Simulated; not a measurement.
Results of a calculation; reference values are marked as such.
No5+, 97 electrons, occupied as [Rn] 5f11.

Level of theory: scalar-relativistic Kohn-Sham, PBE, spin-unpolarised, spherical densities, point nucleus (a radial shooting solver on a logarithmic mesh with Libxc functionals).

Energy parts (Ry):
| part | energy |
|---|---|
| total | -73173.4471 |
| kinetic | 91083.9018 |
| electron-nucleus | -189433.4852 |
| Hartree | 26315.2243 |
| exchange-correlation | -1139.0880 |

Orbitals (lengths in bohr, moments of r in powers of bohr):
orbital,occ.,eigenvalue (Ry),<r^2>
1s,2,-11064.91,0.0001914
2s,2,-2159.841,0.002822
2p,6,-1714.317,0.002707
3s,2,-566.2318,0.01817
3p,6,-445.5796,0.02052
3d,10,-358.5934,0.01727
4s,2,-156.1812,0.08211
4p,6,-117.0228,0.09938
4d,10,-83.86688,0.1073
4f,14,-50.77849,0.1005
5s,2,-40.07289,0.3308
5p,6,-27.43401,0.4307
5d,10,-15.92061,0.5726
6s,2,-9.42922,1.499
6p,6,-6.27552,2.261
5f,11,-5.33112,1.057

The highest occupied level is 5f at -72.534 eV. The density falls to 0.001 e/bohr^3 at r = 2.98 bohr. For comparison, the ionisation energy in NIST's Atomic Spectra Database is 74 eV (theoretical). In exact Kohn-Sham theory the highest level is minus the ionisation energy, but local and semilocal functionals leave it too shallow, through self-interaction and a potential that decays too fast; potentials with the right tail come closer.

Beside tabulated values, note that spin-unpolarised runs miss the spin-polarisation part of the exchange energy of open shells, and scalar-relativistic runs lack spin-orbit coupling.

The calculation behind this took 0.19 s of wall time on one thread (processor not recorded).
